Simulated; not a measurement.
Reactions of C$_{2}$H$_{6}$OSi (`CC[Si]O`).

Computed with an electronic-structure code on PBE0-D4/def2-TZVP structures; ΔE is electronic, products minus reactants. CCSD(T)/CBS is the MP2 limit (def2-TZVPP, def2-QZVPP) plus CCSD(T) − MP2 in def2-TZVPP, frozen cores. This one scheme is used for every species. DFT in def2-TZVPP. B3LYP here is the variant with VWN-RPA as its local correlation; programs differ in this. For Ge outer-core shells are correlated without core-valence functions, which leaves a few kJ/mol of doubt a bond. Scalar relativity is left out up to krypton. Each species was taken in one conformer, which may not be the lowest.

| reaction | B3LYP-D4 (eV) | HF/CBS(def2) (eV) | CCSD/CBS(def2) (eV) |
| --- | --- | --- | --- |
| `CC[Si]O` + `S[CH2][ZnH]` → `CC[Si]S` + `O[CH2][ZnH]` | 0.89 | 1.00 | 0.99 |
| `CC[Si]O` → `[SiH3]C1CO1` | 1.93 | 1.82 | 1.97 |
| `CC[Si]O` + H–F → `CC[Si]F` + H₂O | -0.33 | -0.45 | -0.34 |
| `CC[Si]O` + `CCO[SiH3]` → `CC[SiH]` + `CC(O)O[SiH3]` | 1.98 | 1.90 | 1.97 |
| `CC[Si]O` + H₂O → `O[Si]O` + `CC` | -1.78 | -1.97 | -1.74 |
| `CC[Si]O` + H₂ → `C[Si]O` + CH₄ | -0.84 | -1.04 | -0.85 |
| `CC[Si]O` + `C[O][GeH3]` → `CO[Si]O` + `C[CH2][GeH3]` | -1.32 | -1.33 | -1.36 |
| `CC[Si]O` + H₂ → `CC` + `O[SiH]` | -0.23 | -0.56 | -0.28 |
| `CC[Si]O` → `C=C(O)[SiH3]` | 1.17 | 1.05 | 1.27 |
| `CC[Si]O` → `O/C=C/[SiH3]` | 0.92 | 0.74 | 1.01 |

**Question.** Give the CCSD(T)/CBS values in the same order. (An estimate is asked.)

**Answer.** The calculation gave: 0.98, 1.96, -0.32, 1.97, -1.71, -0.81, -1.35, -0.22, 1.24, 0.99 eV.

Largest T1 diagnostic: 0.016, for `O[SiH]`.

Wall-clock times of runs on species here (2 to 13 atoms): PBE0-D4/def2-TZVPP single point (22 runs), 0.05 to 6 s each; PBE0-D4/def2-TZVP vibrational analysis (21 runs), 0.15 s to 6.8 min each. They ran on 2 to 4 threads of various AMD EPYC and Arm Neoverse processors (where recorded). Some hosts were shared, so the times are rough. The program was a development build.
